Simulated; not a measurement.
Si4C, relaxed as a singlet with RKS B3LYP-D4/def2-SVP, starting from the GFN2-xTB geometry. Force threshold 0.02 eV/Å.

The restricted singlet is unstable towards broken spin symmetry in Hartree–Fock (as tested in another run); at B3LYP-D4/def2-SVP this wasn't settled. Another isomer (singlet) lies 0.41 eV lower at PBE0-D4/def2-TZVP; other spin states weren't run for this one.

Start:

Cartesian coordinates in Å:
```
Si 0.096 -0.188 -0.142
Si -0.813 1.382 1.085
Si -1.699 2.923 2.280
Si 1.594 -2.671 -2.096
C 0.822 -1.445 -1.127
```

```tsv
step	energy (eV)	largest force component (eV/Å)	SCF passes
1	-32532.5717	1.238	18
2	-32532.6994	0.617	23
3	-32532.7222	0.070	19
4	-32532.7225	0.010	17
5	-32532.7225	0.010	16
6	-32532.7231	0.207	23
7	-32532.7288	0.293	23
8	-32532.7721	0.416	23
9	-32532.8642	0.458	26
10	-32532.9922	0.413	27
11	-32533.1203	0.464	24
13	-32533.3765	0.446	22
15	-32533.6261	0.302	23
17	-32533.7732	0.361	22
19	-32533.8132	0.439	22
21	-32533.8362	0.062	22
23	-32533.8369	0.022	21
25	-32533.8380	0.105	19
27	-32533.8756	0.217	23
29	-32534.1681	0.747	22
31	-32534.9008	0.573	25
33 (rejected)	-32534.9156	1.050	21
35	-32534.9907	0.040	23
36	-32534.9908	0.007	17
```

Force components are those of the run's own axes.

End:

```tsv
atom	x (Å)	y (Å)	z (Å)
Si1	-0.8724	-0.8911	0.6863
Si2	-1.4337	1.1279	1.6475
Si3	0.2050	1.1030	0.0182
Si4	1.6628	-0.6441	-1.7779
C5	0.4383	-0.6957	-0.5741
```

Bonds formed: Si1–Si3, Si3–C5 (atoms count from 1).

The force fell under the threshold at step 4, but the optimiser went on and released 2.268 eV more. No frequencies were taken in this run, so the end may be a saddle point.

Run time 27 s (4 threads of Arm Neoverse V1 on a shared host).
